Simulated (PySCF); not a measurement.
A PySCF script (with the pyscf-properties extension) for the NMR shieldings of SMILES C1=C[C@@H]([AlH][Cl])[C@@H]1C#C, C6H6AlCl, on a GFN2-xTB geometry:

```python
import basis_set_exchange as bse
import numpy as np
from pyscf import gto, dft
from pyscf.prop import nmr

atoms = """
C    -3.045173    0.440612    0.135340
C    -1.887091    0.185943   -0.034796
C    -0.495367   -0.129349   -0.199228
C    -0.071596   -1.523412    0.180960
C     0.692329   -1.119680    1.192631
C     0.448577    0.351296    0.971539
Al    2.050535    1.144541    0.074592
Cl    3.201445    2.720783    0.599501
H    -4.061706    0.661501    0.268833
H    -0.153599    0.176941   -1.200370
H    -0.322420   -2.473689   -0.254185
H     1.293184   -1.637758    1.921609
H    -0.082769    0.847258    1.792373
H     2.432974    0.354541   -1.190940
"""
names = dict.fromkeys(["C", "Al", "Cl", "H"], "pcSseg-1")
basis = {el: gto.basis.parse(bse.get_basis(n, elements=[el], fmt="nwchem")) for el, n in names.items()}
mol = gto.M(atom=atoms, basis=basis, charge=0, verbose=0)
mf = dft.RKS(mol, xc="PBE0")
mf.grids.level = 2
mf.grids.alignment = dft.numint.BLKSIZE   # the property module wants whole blocks of grid points
mf.conv_tol = 1e-9
mf.kernel()

calc = nmr.RKS(mf)   # GIAO
C = mf.mo_coeff
Co = C[:, mf.mo_occ > 0]
resp = mf.gen_response(singlet=True, hermi=2)
def vind(x):   # induced exchange potential for any number of trial vectors
    d = np.einsum("pi,xij,qj->xpq", C, 2 * x.reshape(-1, C.shape[1], Co.shape[1]), Co, optimize=True)
    return np.einsum("xpq,pi,qj->xij", resp(d - d.transpose(0, 2, 1)), C, Co, optimize=True).ravel()
mo1, _ = nmr.rhf.solve_mo1(calc, with_cphf=vind)
sigma = calc.kernel(mo1)
for i, s in enumerate(sigma):   # ppm
    w = np.linalg.eigvalsh((s + s.T) / 2)
    print("%2d %-2s iso %8.1f  s11 %8.1f  s22 %8.1f  s33 %8.1f" % (i, mol.atom_pure_symbol(i), w.mean(), *w))
```

Problem. What are the results?

Solution. 
```
 0 C  iso    108.4  s11     41.3  s22     43.2  s33    240.6
 1 C  iso    100.0  s11     -1.8  s22      2.8  s33    299.0
 2 C  iso    152.9  s11    136.8  s22    159.6  s33    162.4
 3 C  iso     42.1  s11    -62.8  s22     47.4  s33    141.6
 4 C  iso     39.9  s11    -67.6  s22     38.9  s33    148.4
 5 C  iso    139.6  s11    114.7  s22    136.3  s33    167.7
 6 Al iso    336.2  s11    310.1  s22    338.9  s33    359.7
 7 Cl iso    873.9  s11    690.3  s22    954.3  s33    977.0
 8 H  iso     29.9  s11     25.0  s22     25.1  s33     39.7
 9 H  iso     28.3  s11     23.8  s22     29.1  s33     32.1
10 H  iso     25.5  s11     24.2  s22     24.8  s33     27.4
11 H  iso     25.3  s11     23.9  s22     25.2  s33     26.9
12 H  iso     29.1  s11     25.8  s22     28.8  s33     32.6
13 H  iso     27.4  s11     23.3  s22     26.5  s33     32.2
```

These numbers come from an equivalent density-fitted implementation of the same equations, which agrees with the script to about 0.01 ppm for H and up to a few tenths of a ppm for heavy atoms, so last digits may differ.

Size and cost of the density-fitted run: 180 basis functions, 63 s wall time on 1 thread of an Arm Neoverse N1, shared host; peak memory 0.82 GiB.
